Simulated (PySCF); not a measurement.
Ga(H)2(OH)(AsH3) (AsGaH6O), SMILES [AsH3].[GaH2][OH] (of its parts, which are bonded in the computed structure), neutral, multiplicity 1.

Geometry optimised at PBE0-D3(BJ)/def2-SVP. The structure was generated by enumeration; whether it is a known compound was not checked.

Two levels are set side by side: PBE/def2-TZVP (PySCF) and HF/def2-TZVP (PySCF). Same geometry, gas phase. Differences are taken from unrounded values.

| quantity | HF |
|---|---|
| orbital gap (eV) | 13.57 |
| highest occupied level (eV) | -10.90 |
| lowest empty level (eV) | 2.67 |
| dipole moment (D) | 3.33 |
| mean polarisability (bohr³) | 61.6 |

### Question
What does PBE give, and how far is it from HF? (An estimate is asked for; the answer gives what the named calculation found.)

### Answer

```tsv
quantity	PBE	PBE minus HF
orbital gap (eV)	5.35	-8.22
highest occupied level (eV)	-6.31	4.59
lowest empty level (eV)	-0.96	-3.63
dipole moment (D)	2.93	-0.40
mean polarisability (bohr³)	70.8	9.1
```

Without exact exchange PBE keeps part of each electron's self-repulsion, which lifts occupied levels and narrows the gap. Loosely held outer electrons make PBE densities more polarisable. Differences between two approximate levels are no errors against the true value.

Rough cost on one machine, each run with all the roots and properties that it gave: HF against PBE about 1/3.
